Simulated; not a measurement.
Lr IV, configuration [Rn] 5f14 (the NIST ground configuration).

All-electron calculation, Dirac Kohn-Sham, BLYP, spin-unpolarised, spherical densities, point nucleus. Program: a radial shooting solver on a logarithmic mesh with Libxc functionals.

Energy parts (eV):
part                       energy
total                 -1028196.93
kinetic                1367560.58
electron-nucleus      -2753377.52
Hartree                 373847.97
exchange-correlation    -16227.95

Orbitals (lengths in bohr, moments of r in powers of bohr; <r^-3> diverges for s and p1/2; r(max) is where P^2 peaks; r(90%) holds 90 % of the orbital's charge):
| orbital | occ. | eigenvalue (eV) | <r^4> | r(max) | <r^-3> | r(90%) | small-component weight |
|---|---|---|---|---|---|---|---|
| 1s1/2 | 2 | -153885.3 | 1.034e-07 | 0.006450 | - | 0.0214 | 1.68e-01 |
| 2s1/2 | 2 | -30081.14 | 0.00001316 | 0.04031 | - | 0.0750 | 4.06e-02 |
| 2p1/2 | 2 | -29082.91 | 7.255e-06 | 0.02769 | - | 0.0643 | 4.07e-02 |
| 2p3/2 | 4 | -22235.05 | 0.00001720 | 0.03820 | 53710 | 0.0801 | 3.25e-02 |
| 3s1/2 | 2 | -7871.423 | 0.0004695 | 0.1148 | - | 0.183 | 1.41e-02 |
| 3p1/2 | 2 | -7423.066 | 0.0003903 | 0.1056 | - | 0.175 | 1.41e-02 |
| 3p3/2 | 4 | -5798.770 | 0.0007289 | 0.1261 | 14020 | 0.204 | 1.16e-02 |
| 3d3/2 | 4 | -5132.383 | 0.0004475 | 0.09607 | 2523 | 0.181 | 1.15e-02 |
| 3d5/2 | 6 | -4828.882 | 0.0005294 | 0.1013 | 1800 | 0.189 | 1.10e-02 |
| 4s1/2 | 2 | -2149.369 | 0.009050 | 0.2545 | - | 0.380 | 5.35e-03 |
| 4p1/2 | 2 | -1941.967 | 0.008976 | 0.2497 | - | 0.380 | 5.23e-03 |
| 4p3/2 | 4 | -1495.184 | 0.01553 | 0.2883 | 3934 | 0.435 | 4.30e-03 |
| 4d3/2 | 4 | -1179.747 | 0.01528 | 0.2746 | 681.1 | 0.436 | 4.08e-03 |
| 4d5/2 | 6 | -1102.160 | 0.01759 | 0.2850 | 470.7 | 0.451 | 3.87e-03 |
| 4f5/2 | 6 | -686.4654 | 0.01576 | 0.2364 | 123.8 | 0.440 | 3.52e-03 |
| 4f7/2 | 8 | -664.5371 | 0.01684 | 0.2409 | 113.9 | 0.447 | 3.44e-03 |
| 5s1/2 | 2 | -522.2772 | 0.1431 | 0.5146 | - | 0.754 | 1.90e-03 |
| 5p1/2 | 2 | -435.5882 | 0.1637 | 0.5241 | - | 0.781 | 1.79e-03 |
| 5p3/2 | 4 | -316.7740 | 0.2881 | 0.5998 | 1038 | 0.899 | 1.42e-03 |
| 5d3/2 | 4 | -193.0093 | 0.4303 | 0.6308 | 155.7 | 0.996 | 1.19e-03 |
| 5d5/2 | 6 | -175.6855 | 0.5064 | 0.6540 | 105.2 | 1.04 | 1.11e-03 |
| 5f5/2 | 6 | -38.4406 | 2.635 | 0.7561 | 15.87 | 1.54 | 6.40e-04 |
| 5f7/2 | 8 | -35.7735 | 3.091 | 0.7726 | 14.08 | 1.60 | 6.06e-04 |
| 6s1/2 | 2 | -96.1634 | 3.389 | 1.072 | - | 1.67 | 4.66e-04 |
| 6p1/2 | 2 | -69.8305 | 5.303 | 1.156 | - | 1.87 | 3.77e-04 |
| 6p3/2 | 4 | -51.0725 | 11.34 | 1.376 | 150.6 | 2.26 | 2.55e-04 |
| 6d3/2 | 0 | -24.4920 | 51.11 | 1.835 | 11.15 | 3.33 | 1.16e-04 |
| 6d5/2 | 0 | -23.2910 | 61.31 | 1.937 | 7.207 | 3.48 | 1.04e-04 |
| 7s1/2 | 0 | -25.8616 | 110.9 | 2.590 | - | 4.00 | 8.10e-05 |

The highest occupied level is 5f7/2 at -35.774 eV. Summed over all electrons, <r^2> = 46.70 bohr^2, which gives a Langevin (diamagnetic) susceptibility term of -37 x 10^-6 cm^3/mol. For comparison, the ionisation energy in NIST's Atomic Spectra Database is 43.6 eV (semi-empirical). In exact Kohn-Sham theory the highest level is minus the ionisation energy, but local and semilocal functionals leave it too shallow, through self-interaction and a potential that decays too fast; potentials with the right tail come closer. The density falls to 0.001 e/bohr^3 at r = 3.25 bohr.

The calculation behind this took 0.32 s (wall time) on one thread (processor not recorded).
